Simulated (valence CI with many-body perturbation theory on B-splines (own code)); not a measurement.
Ts⁸⁶⁺: key properties

Method: relativistic CI+MBPT: three valence electrons over a frozen Dirac-Fock core [Ar] 3d10, radial functions for each j: 11 s, 11 p, 9 d, 7 f, 5 g, 2 h, 1 i, with the one-electron correlation potential Σ1, the two-electron term Σ2, the three-electron term Σ3, Breit, model QED; selected CI, second order for the rest (own B-spline code, finite nucleus).

No measured spectrum was set against this ion. As an estimate, large intervals hold to a few tenths of a per cent, small ones and those within an open d or f shell to about a per cent. The list stops below the first excitations out of the core. The start configuration was taken from a lighter ion of the sequence.

Levels are named by their leading jj configuration (3d3/2^4 stands for four electrons in 3d with j = 3/2), which in mixed levels can hold well under half, so a name can repeat and another be missing.

Rates and lifetimes use the calculated energies. Strong lines usually hold to 10 to 20 %, long lifetimes can be off by a factor of two.

(1) What is the ground level?

(2) What is the ionisation energy?

(3) Where does the other parity begin?

(4) What are the static dipole polarisabilities of the lowest levels?

(5) How well does LS coupling describe the low levels?

## Answers

(1) (4s^2 4p1/2) J=1/2, composition 100 % 4s²4p ²P°, g = 0.640.

(2) 8895.3 eV.

(3) At (4s 4p1/2^2) J=1/2, 221.3 eV.

(4) (4s^2 4p1/2) J=1/2 0.00197 bohr³, of which the core gives 0.000223.

(5) Among the lowest 20 levels the leading LS term, summed over configurations, holds 64 % on average. For single configurations the figures are 63 % in LS and 99 % in jj coupling. Terms mix most in the J = 3/2 level at 1813.4 eV, where the leading one holds 34 %.

The run behind this took 78 s of wall time on one thread of Intel Xeon 6975P-C (Granite Rapids). The host was shared, so the time is rough.
